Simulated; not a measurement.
Correlation energies from several functionals, in hartree. Species: Mn [Ar] 3d5 4s2; Sn4+ [Kr] 4d10. Method: non-relativistic Kohn-Sham, PBE, spin-polarised, spherical densities, point nucleus; computed with a radial shooting solver on a logarithmic mesh with Libxc functionals. Every spin shell is full or empty, so the densities are truly spherical. Functionals are evaluated on that one density, not self-consistently.

functional,Mn,Sn4+
PW92,-2.0527,-4.5805
PZ,-2.0420,-4.5787
LYP,-1.0853,-2.4023
P86,-1.1917,-2.8795
PW91,-1.1376,-2.7555
OP (B88),-1.0370,-2.3539
TPSS,-1.0469,-2.5493
revTPSS,-1.0688,-2.5757
SCAN,-1.0584,-2.5180
B95,-1.2340,-3.1235

Cost: of two timed runs behind this, the shorter needed 0.11 s of wall time and the longer 0.13 s, on one thread (processor not recorded).
